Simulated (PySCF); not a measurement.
MBi for M along the sixth-period p block

PBE0 with double-zeta basis sets in PySCF, for the lowest determinant that a PBE0 search found; no spin–orbit coupling. De refers to high-spin ground-configuration atoms. A positive dipole means M(−)Bi(+).

| M | basis | state (unpaired electrons) | Re (Å) | ωe (cm⁻¹) | De (eV) | μ (D) |
| --- | --- | --- | --- | --- | --- | --- |
| Tl | def2-SVP | triplet (π ↑↑) | 3.081 | 104 | 1.53 | -2.37 |
| Pb | def2-SVP | doublet (π ↑) | 2.784 | 154 | 1.97 | -1.45 |
| At | def2-SVP | triplet (π ↑↑) | 2.881 | 148 | 2.08 | 2.07 |

The shortest bond is that of BiPb (2.784 Å), the longest that of TlBi (3.081 Å).

The state changes along the series, so neighbouring rows are not always alike in their bonding.

Spin–orbit coupling is left out, which matters for elements this heavy, above all for dissociation energies. States were picked by a PBE0 search and need not be the measured ground states.
